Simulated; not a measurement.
All-electron atom: the promethium ion Pm4+ in [Xe] 4f3.

Calculated with a radial shooting solver on a logarithmic mesh with Libxc functionals: scalar-relativistic Kohn-Sham, BLYP, spin-polarised, spherical densities, point nucleus; open shells are filled with parallel spins first (spin-orbit coupling, left out, can overturn this in heavy ions).

Energy parts (hartree):
part                       energy
total                 -10018.4445
kinetic                10687.3231
electron-nucleus      -24253.7620
Hartree                 3775.6906
exchange-correlation    -227.6962

Orbitals (lengths in bohr, moments of r in powers of bohr):
1s up: occ. 1; eigenvalue (hartree) -1656.687; <r^4> 1.416e-06
1s down: occ. 1; eigenvalue (hartree) -1656.687; <r^4> 1.416e-06
2s up: occ. 1; eigenvalue (hartree) -270.9607; <r^4> 0.0002295
2s down: occ. 1; eigenvalue (hartree) -270.9601; <r^4> 0.0002295
2p up: occ. 3; eigenvalue (hartree) -242.1750; <r^4> 0.0001696
2p down: occ. 3; eigenvalue (hartree) -242.1746; <r^4> 0.0001696
3s up: occ. 1; eigenvalue (hartree) -60.65252; <r^4> 0.009096
3s down: occ. 1; eigenvalue (hartree) -60.61349; <r^4> 0.009079
3p up: occ. 3; eigenvalue (hartree) -51.61677; <r^4> 0.009512
3p down: occ. 3; eigenvalue (hartree) -51.57797; <r^4> 0.009490
3d up: occ. 5; eigenvalue (hartree) -39.22473; <r^4> 0.007731
3d down: occ. 5; eigenvalue (hartree) -39.19465; <r^4> 0.007704
4s up: occ. 1; eigenvalue (hartree) -13.62486; <r^4> 0.2246
4s down: occ. 1; eigenvalue (hartree) -13.52457; <r^4> 0.2247
4p up: occ. 3; eigenvalue (hartree) -10.64574; <r^4> 0.2923
4p down: occ. 3; eigenvalue (hartree) -10.54612; <r^4> 0.2928
4d up: occ. 5; eigenvalue (hartree) -6.43484; <r^4> 0.4610
4d down: occ. 5; eigenvalue (hartree) -6.33694; <r^4> 0.4644
4f up: occ. 3; eigenvalue (hartree) -1.89996; <r^4> 1.975
4f down: occ. 0; eigenvalue (hartree) -1.81184; <r^4> 2.170
5s up: occ. 1; eigenvalue (hartree) -3.14066; <r^4> 6.262
5s down: occ. 1; eigenvalue (hartree) -3.09171; <r^4> 6.453
5p up: occ. 3; eigenvalue (hartree) -2.35143; <r^4> 10.63
5p down: occ. 3; eigenvalue (hartree) -2.31437; <r^4> 11.02

The highest occupied level is 4f up at -51.701 eV. Spin moment in Bohr magnetons: 3. The density falls to 0.001 e/bohr^3 at r = 3.20 bohr. Summed over all electrons, <r^2> = 33.44 bohr^2, which gives a Langevin (diamagnetic) susceptibility term of -26.5 x 10^-6 cm^3/mol.

The run behind this took 0.35 s (wall time) on one thread (processor not recorded).
